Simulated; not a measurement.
A set of 12 reactions (group exchange), with CCSD(T)/CBS values in kJ/mol:

```json
{"reaction": "`[CH3][Al]([Cl])[BH]O` + `BC#C` → `BC#CBO` + `[CH3][AlH][Cl]`", "ΔE": "-90.9"}
{"reaction": "`BCB[SiH2]F` + `[SnH4]` → `F[SiH2][BH][SnH3]` + `BC`", "ΔE": "15.6"}
{"reaction": "`[GeH3][SiH2][GeH2][GeH3]` + `C=C` → `C=C[SiH2][GeH3]` + `[GeH3][GeH3]`", "ΔE": "32.0"}
{"reaction": "`N[Si](O)(O)[TeH]` + `CC[SeH]` → `CC([SeH])[TeH]` + `N[SiH](O)O`", "ΔE": "98.0"}
{"reaction": "`[SiH3]BOCS` + `F[SiH3]` → `F[SiH2]B[SiH3]` + `OCS`", "ΔE": "165.7"}
{"reaction": "`B[SiH](C)CO` + `CC[SiH3]` → `CC([SiH3])CO` + `B[SiH2]C`", "ΔE": "10.7"}
{"reaction": "`FBN[CH2][SnH3]` + CH₃OH → `[CH3][SnH3]` + `OCNBF`", "ΔE": "-41.6"}
{"reaction": "`OC(O)[SeH]` + `FC[SiH3]` → `FC([SiH3])[SeH]` + `OCO`", "ΔE": "-21.7"}
{"reaction": "`CBBN` + `BSC=C` → `BS/C=C/BC` + `BN`", "ΔE": "-59.8"}
{"reaction": "`CC(C)(C)[O][Ge][O]C(C)(C)C` + `CC(C)F` → `CC(C)(C)[O][Ge][F]` + `CC(C)OC(C)(C)C`", "ΔE": "-38.7"}
{"reaction": "`BB(N)O` + CH₄ → `BB(C)O` + NH₃", "ΔE": "108.0"}
{"reaction": "`C[O][Sn]([CH3])([F])[S]C` + `C[SiH](C)C` → `C[O][Sn]([CH3])([F])[Si](C)(C)C` + CH₃SH", "ΔE": "30.8"}
```

Program: an electronic-structure code. Geometries: PBE0-D4/def2-TZVP. ΔE: electronic, gas phase. CCSD(T)/CBS adds triple-zeta CCSD(T) − MP2 to the extrapolated MP2 energy (def2 sets, frozen cores). This one scheme is used for every species. Functionals use def2-TZVPP. B3LYP here is the variant with VWN-RPA as its local correlation; programs differ in this. Elements past krypton have def2 core potentials. For Ge, Se, Sn, Te outer-core shells are correlated without core-valence functions, which leaves a few kJ/mol of doubt a bond. Scalar relativity is left out up to krypton. One conformer a species, not always the lowest.

Q: Give the mean, mean absolute and largest difference (level minus CCSD(T)/CBS, kJ/mol) for: PBE-D4, B3LYP-D4, ωB97X-V, B2PLYP, PBE, r2SCAN, PBE0, MP2/def2-TZVPP, SCS-MP2/def2-TZVPP, CCSD/def2-TZVPP, HF/def2-QZVPP, MP2/def2-QZVPP, HF/CBS(def2), MP2/CBS(def2). (Best estimate.)

A: the program gave:
```json
{"level": "PBE-D4", "mean": "1.2", "mean absolute": "5.5", "largest": "-10.6"}
{"level": "B3LYP-D4", "mean": "1.2", "mean absolute": "4.3", "largest": "-8.6"}
{"level": "ωB97X-V", "mean": "0.4", "mean absolute": "3.6", "largest": "9.0"}
{"level": "B2PLYP", "mean": "1.0", "mean absolute": "4.2", "largest": "-8.4"}
{"level": "PBE", "mean": "1.6", "mean absolute": "5.6", "largest": "11.4"}
{"level": "r2SCAN", "mean": "1.5", "mean absolute": "5.4", "largest": "-14.1"}
{"level": "PBE0", "mean": "1.5", "mean absolute": "5.2", "largest": "15.5"}
{"level": "MP2/def2-TZVPP", "mean": "-0.6", "mean absolute": "4.2", "largest": "11.8"}
{"level": "SCS-MP2/def2-TZVPP", "mean": "-0.3", "mean absolute": "4.1", "largest": "11.6"}
{"level": "CCSD/def2-TZVPP", "mean": "0.0", "mean absolute": "1.7", "largest": "3.4"}
{"level": "HF/def2-QZVPP", "mean": "1.1", "mean absolute": "7.6", "largest": "15.9"}
{"level": "MP2/def2-QZVPP", "mean": "-0.6", "mean absolute": "3.4", "largest": "9.3"}
{"level": "HF/CBS(def2)", "mean": "1.1", "mean absolute": "7.7", "largest": "15.8"}
{"level": "MP2/CBS(def2)", "mean": "-0.6", "mean absolute": "2.7", "largest": "-8.0"}
```

The largest T1 diagnostic in the set is 0.016, for `BC#CBO` (customary mark 0.02).

CCSD(T)/CBS is a level of theory with its own doubt, and the functionals carry their triple-zeta basis error, so these figures describe this set and don't rank the functionals.

Wall times of runs on species here (4 to 29 atoms): PBE-D4/def2-TZVPP single point (48 runs), 0.3 to 12 s each on 2 to 11 threads, plus one NVIDIA H100 GPU for 6 of the runs; B3LYP-D4/def2-TZVPP single point (48 runs), 0.4 to 11 s each on 2 to 11 threads, plus one NVIDIA H100 GPU for 6 of the runs; wB97X-V/def2-TZVPP single point (48 runs), 0.75 to 17 s each on 2 to 11 threads, plus one NVIDIA H100 GPU for 6 of the runs; MP2/def2-QZVPP single point (36 runs), 4.7 s to 19 min each on 2 to 11 threads, plus one NVIDIA H100 GPU for 6 of the runs; PBE0-D4/def2-TZVP relaxation (48 runs), 0.85 s to 3.3 min each on 2 to 11 threads, plus one NVIDIA H100 GPU for 6 of the runs; PBE0-D4/def2-TZVP vibrational analysis (36 runs), 1.7 s to 5.2 min each on 2 to 4 threads, plus one NVIDIA H100 GPU for 3 of the runs. They ran on various AMD EPYC, Arm Neoverse and Intel Xeon processors (where recorded). Some hosts and some GPUs were shared, and the program was a development build.
